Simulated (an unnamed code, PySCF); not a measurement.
Gas-phase reaction R1 → P1 + P2, each structure at its B3LYP-D3(BJ)/def2-TZVP stationary point, reached from a drawn start (curvature not checked).
R1, F3Sc (SMILES [F][Sc]([F])[F]) (charge 0, multiplicity 1):
```csv
atom,x (Å),y (Å),z (Å)
Sc,-0.0001,0.0001,0.0000
F,1.8480,-0.0099,-0.0093
F,-0.9155,1.6057,-0.0016
F,-0.9322,-1.5958,0.0110
```
P1, F2Sc (SMILES [F][Sc][F]) (charge 0, multiplicity 2):
```xyz
3

Sc     0.0035     0.0048    -0.6105
F      1.5900    -0.0060     0.3144
F     -1.5935     0.0012     0.2961
```
P2: F atom, charge 0, multiplicity 2.

| level | reaction energy (kcal/mol) | cost |
|---|---|---|
| HF/def2-SVP | 118.74 | - |
| HF/def2-TZVPP | 117.90 | - |
| HF/def2-QZVPP | 118.32 | - |
| PBE/def2-TZVPP | 160.67 | ×1 |
| BLYP/def2-TZVPP | 157.90 | ×0.9 |
| revPBE/def2-TZVPP | 155.76 | ×1 |
| r2SCAN/def2-TZVPP | 157.81 | ×2 |
| M06-2X/def2-TZVPP | 154.13 | - |
| CAM-B3LYP/def2-TZVPP | 157.59 | ×0.8 |
| wB97M-V/def2-TZVPP | 158.10 | ×2 |
| MP2/def2-SVP | 161.33 | - |
| MP2/def2-TZVPP | 166.21 | - |
| MP2/def2-QZVPP | 168.26 | - |
| MP2/CBS(def2-TZVPP, def2-QZVPP) | 169.45 | - |
| SCS-MP2/def2-SVP | 157.89 | - |
| SCS-MP2/def2-QZVPP | 164.88 | - |
| CCSD/def2-SVP | 152.74 | - |
| CCSD/def2-QZVPP | 157.62 | - |
| CCSD(T)/def2-QZVPP | 160.18 | ×20* |
| CCSD(T)/CBS(def2-TZVPP, def2-QZVPP) | 161.35 | ×30* |

P less R. No zero-point or thermal terms; singlets are restricted closed shells; open shells are unrestricted; no spin–orbit coupling. The spin states of the d-block species are the ones drawn and need not be the lowest.

Correlated levels freeze the cores. CBS: X⁻³ extrapolation of the correlation energy, Hartree–Fock from the larger set.

Programs: unnamed code (Gaussian orbitals); PySCF for M06-2X. All values are computed, each at the level named.

Costs are rough ratios of core time to PBE/def2-TZVPP (about 14 s over the structures, on one shared machine); a dash marks a level with no comparable run of its own. A star marks coupled-cluster runs past 200 virtual orbitals, where the program's memory plan changes under this machine's limit, so their costs aren't comparable with smaller runs.

The unnamed code is a first-principles code.
